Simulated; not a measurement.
Reactions of CH₅NO₂Si, SMILES `N[SiH2]OC=O`.

Program: an electronic-structure code. Geometries: PBE0-D4/def2-TZVP. ΔE: electronic, gas phase. CBS: MP2 limit from def2 TZ/QZ plus the TZ coupled-cluster correction, frozen cores. This one scheme is used for every species. DFT in def2-TZVPP. Elements past krypton have def2 core potentials. For I outer-core shells are correlated without core-valence functions, which leaves a few kJ/mol of doubt a bond. Each species was taken in one conformer, which may not be the lowest.

```
                                                               reaction  ωB97M-V (kJ/mol)  B2PLYP (kJ/mol)
             `N[SiH2]OC=O` + `[AlH2][SH]` → `N[SiH2][S][AlH2]` + `O=CO`                26               31
              `N[SiH2]OC=O` + `OC[SiH2]F` → `O=CO[SiH2]CO` + `N[SiH2]F`                -9               -8
            `N[SiH2]OC=O` + `N[SiH](N)O` → `N[SiH2]N[SiH](N)O` + `O=CO`                18               22
`N[SiH2]OC=O` + `F[SiH2][SiH](F)S` → `N[SiH2][SiH](F)S` + `O=CO[SiH2]F`                -1                0
            `N[SiH2]OC=O` + `N[SiH](O)S` → `N[SiH2]S[SiH](N)O` + `O=CO`                12               17
                `N[SiH2]OC=O` + `FC[SiH3]` → `O=CO[SiH2][SiH3]` + `NCF`                76               75
`N[SiH2]OC=O` + `[SiH3]SC[SiH2]Cl` → `N[SiH2]S[SiH3]` + `O=COC[SiH2]Cl`                68               67
              `N[SiH2]OC=O` + `N=C(CF)CF` → `O=CO[SiH2]F` + `N=C(CN)CF`               -90              -92
          `N[SiH2]OC=O` + `N[SiH](O)Cl` → `N[SiH2]O[SiH](N)Cl` + `O=CO`               -28              -25
                               `N[SiH2]OC=O` + HI → `N[SiH2]I` + `O=CO`                 3                4
```

(1) Give the CCSD(T)/CBS values in the same order. (Best estimate.)

Largest T1 diagnostic: 0.016, for `O=CO`.

Results:

(1) The calculation gave: 26, -10, 19, -2, 12, 74, 70, -97, -27, 1 kJ/mol.

Wall-clock times of runs on species here (2 to 15 atoms): PBE0-D4/def2-TZVPP single point (26 runs), 0.35 to 15 s each on 2 to 4 threads, plus one NVIDIA H100 GPU for 3 of the runs; PBE0-D4/def2-TZVP vibrational analysis (16 runs), 3.6 s to 4.7 min each on 2 to 4 threads. They ran on various AMD EPYC, Arm Neoverse and Intel Xeon processors (where recorded). Some hosts and some GPUs were shared, so the times are rough. The program was a development build.
